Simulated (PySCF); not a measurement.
Species: MoCp(NO)2Br, C5H5BrMoN2O2 (singlet state).
Bonds: Mo1–C2, Mo1–C3, Mo1–C4, Mo1–C5, Mo1–C6, Mo1–N12, Mo1–N14, Mo1–Br16, C2–C3, C2–C6, C3–C4, C4–C5, C5–C6, N12–O13, N14–O15. Hydrogens: H7 on C2; H8 on C3; H9 on C4; H10 on C5; H11 on C6.

Computed, not measured: PySCF 2.14.0, PBE0-D3(BJ)/def2-SVP geometry optimisation, gas phase, def2 core potentials past Kr.

Problem. How far are the bound atoms from Mo1?

Solution. 8 atoms: N14 1.808 Å, N12 1.809 Å, C4 2.320 Å, C3 2.320 Å, C2 2.376 Å, C5 2.377 Å, C6 2.406 Å, Br16 2.516 Å. The nearest atom not counted as bound is O15, at 2.96 Å (others tie with it).

Problem. List the angles at Mo1, the widest 15.

Solution. 
```json
{"angle": "C2–Mo1–N12", "degrees": "151.7", "distance of the outer atoms (Å)": "4.06"}
{"angle": "C5–Mo1–N14", "degrees": "151.4", "distance of the outer atoms (Å)": "4.06"}
{"angle": "C4–Mo1–Br16", "degrees": "136.5", "distance of the outer atoms (Å)": "4.49"}
{"angle": "C3–Mo1–Br16", "degrees": "136.1", "distance of the outer atoms (Å)": "4.49"}
{"angle": "C6–Mo1–N14", "degrees": "133.4", "distance of the outer atoms (Å)": "3.88"}
{"angle": "C6–Mo1–N12", "degrees": "133.0", "distance of the outer atoms (Å)": "3.87"}
{"angle": "C3–Mo1–N12", "degrees": "119.6", "distance of the outer atoms (Å)": "3.58"}
{"angle": "C4–Mo1–N14", "degrees": "119.0", "distance of the outer atoms (Å)": "3.57"}
{"angle": "N12–Mo1–Br16", "degrees": "101.4", "distance of the outer atoms (Å)": "3.38"}
{"angle": "N14–Mo1–Br16", "degrees": "101.4", "distance of the outer atoms (Å)": "3.38"}
{"angle": "C5–Mo1–Br16", "degrees": "101.3", "distance of the outer atoms (Å)": "3.78"}
{"angle": "C2–Mo1–Br16", "degrees": "100.8", "distance of the outer atoms (Å)": "3.77"}
{"angle": "C2–Mo1–N14", "degrees": "100.6", "distance of the outer atoms (Å)": "3.24"}
{"angle": "C5–Mo1–N12", "degrees": "100.4", "distance of the outer atoms (Å)": "3.24"}
{"angle": "C4–Mo1–N12", "degrees": "92.9", "distance of the outer atoms (Å)": "3.01"}
```

Problem. Describe the arrangement about Mo1 in numbers.

Solution. Angles from 34.5° to 151.7°. Some of the bound atoms are bonded to each other. The Mo–C distances aren't all alike: 2.320 to 2.406 Å.

Problem. What are the other bond lengths?

Solution. C2–C3, C4–C5 1.428 Å; C2–C6, C3–C4, C5–C6 1.418 Å; N12–O13, N14–O15 1.159 Å. (A selection.)

Problem. Give some angles away from the centre.

Solution. Mo1–C2–C3 70.2°, Mo1–C2–C6 73.9°, C3–C2–C6 107.6°, Mo1–C3–C4 72.2°, C2–C6–C5 108.7°, Mo1–N12–O13 170.3°.

Problem. What are the rotational constants (commonest isotopes, rigid rotor)?

Solution. A = 793.4, B = 612.8, C = 529.7 MHz: an asymmetric top.

Point group: Cs (every atom within 0.08 Å of its image). Charge 0, singlet. Whether it is a minimum is left open (no frequencies).

Hardware: one thread of an AMD EPYC 9R14, shared host with 96 logical CPUs at a one-minute load of 7.2. Cost: 5.3 min, 1.2 GiB resident at most. This is the geometry optimisation.
